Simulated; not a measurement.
C$_{2}$H$_{3}$Cl$_{2}$FO$_{2}$Si (`CC(=O)O[Si](F)(Cl)Cl`) at its PBE0-D4/def2-TZVP geometry, where that method's forces vanish. Charge 0, multiplicity 1.

```xyz
11

C     0.0019    1.9890    0.2408
C     0.4998    0.6046    0.0002
O     1.6370    0.2698   -0.1457
O    -0.5256   -0.2963   -0.0373
Si   -0.2864   -1.9094   -0.2535
F     0.4196   -2.1829   -1.6311
Cl    0.7903   -2.7270    1.2349
Cl   -2.1308   -2.7173   -0.3152
H     0.8362    2.6852    0.2421
H    -0.7192    2.2593   -0.5329
H    -0.5228    2.0250    1.1977
```

Problem. What forces (eV/Å) does PBE-D4/def2-TZVPP give on these atoms in the Gaussian-basis code of the program? (Best estimate.)

Solution. The program gave:
```
C1  -0.019  0.049  0.006
C2  -0.478  0.501  0.113
O3   1.262 -0.301 -0.153
O4  -0.723  0.098  0.072
Si5 -0.114 -0.186  0.293
F6   0.329 -0.137 -0.656
Cl7  0.195 -0.156  0.283
Cl8 -0.333 -0.140 -0.008
H9   0.155  0.151  0.003
H10 -0.155  0.083 -0.139
H11 -0.119  0.038  0.186
```

Wall-clock times of runs on this molecule (11 atoms): PBE-D4/def2-TZVPP single point, 6.5 s; PBE0-D4/def2-TZVP vibrational analysis, 2.8 min. They ran on one NVIDIA H100 GPU, with 2 threads (processor not recorded). Some GPUs were shared, so the times are rough. The program was a development build.
